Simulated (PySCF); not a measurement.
# What settings do to a single point of [Gd(C6H6)2]3+

The sound run of [Gd(C6H6)2]3+ (singlet in the valence; each metal's 4f electrons, 7 of them, lie in its core potential, out of spins and levels) uses PySCF 2.14.0, RKS BP86, Gd lcecp-1-SVP with ECP53, C def2-SVP, H def2-SVP; non-relativistic Hamiltonian with scalar-relativistic core potentials where named; density fitting; no spin-orbit coupling, grid (50, 194), threshold 1e-8 Eh and 55 cycles, at the relaxed geometry:

```xyz
25

Gd    0.1208    0.6616    0.0002
C     1.3427    0.2011    2.5063
C     0.3261    1.1581    2.7849
C    -1.0413    0.8233    2.5762
C    -1.3926   -0.4666    2.0876
C    -0.3760   -1.4239    1.8119
C     0.9925   -1.0883    2.0170
H     2.4019    0.4453    2.7130
H     0.5958    2.1439    3.2085
H    -1.8338    1.5503    2.8364
H    -2.4577   -0.7421    1.9773
H    -0.6524   -2.4462    1.4972
H     1.7796   -1.8471    1.8538
C     1.3520   -0.4960   -2.2571
C     0.3581   -1.4301   -1.8544
C    -1.0188   -1.0654   -1.8935
C    -1.3985    0.2313   -2.3374
C    -0.4033    1.1665   -2.7408
C     0.9715    0.8026   -2.7006
H     2.4171   -0.7937   -2.2745
H     0.6510   -2.4570   -1.5709
H    -1.7960   -1.8086   -1.6387
H    -2.4692    0.4981   -2.4153
H    -0.7019    2.1585   -3.1295
H     1.7417    1.5122   -3.0577
```

There Gd1 has a Mulliken charge of 1.19 e and the dipole about the centre of mass is 0.11 D. Each run below changes one thing and starts from free metal ions and neutral atoms unless it says otherwise; with 55 cycles, smearing, a level shift and second-order steps follow where DIIS fails, and their cycles count. Energy shifts count from the sound run. On f atoms grids over 110 angular points are at least (60, 302).

```json
{"change": "threshold 0.0001", "outcome": "converged", "cycles": "8", "energy shift (eV)": "0.0006", "largest force component (eV/Å)": "0.03", "charge on Gd1 (e)": "1.19", "dipole about the centre of mass (D)": "0.08"}
{"change": "H10 put 0.5 Å from Gd1, limit 81 cycles", "outcome": "not converged", "cycles": "23", "energy shift (eV)": "–", "largest force component (eV/Å)": "–", "charge on Gd1 (e)": "–", "dipole about the centre of mass (D)": "–"}
{"change": "grid (99, 590)", "outcome": "converged", "cycles": "12", "energy shift (eV)": "0.0003", "largest force component (eV/Å)": "0.01", "charge on Gd1 (e)": "1.19", "dipole about the centre of mass (D)": "0.11"}
{"change": "spin (2S) set to 8, limit 90 cycles", "outcome": "converged", "cycles": "16", "energy shift (eV)": "15.31", "largest force component (eV/Å)": "2.26", "charge on Gd1 (e)": "1.01", "dipole about the centre of mass (D)": "1.48"}
```

Q: How does the run with this change end: start from a density of up to 30 smeared cycles (not counted)?

A: outcome converged, cycles 9, energy shift (eV) 0.0000, largest force component (eV/Å) 0.01, charge on Gd1 (e) 1.19, dipole about the centre of mass (D) 0.11.

Unsound on purpose, so not properties of the compound: spin (2S) set to 8, limit 90 cycles.

Forces carry noise of the integration grid, about 0.01 to 0.03 eV/Å.

No frequency check is given that shows the relaxed geometry to be a minimum, and it was reached by following one of several unstable modes of a saddle point. An lcecp potential fixes the number of 4f electrons, so in runs with it no electron can move into or out of that shell.

Run times: 7 timed runs behind this (inputs of 25 atoms; 1 unconverged or failed) lasted 15 s to 4.3 min of wall time each (median 21 s), on 8 threads of Arm Neoverse V1. The hosts were shared, so the times are rough.
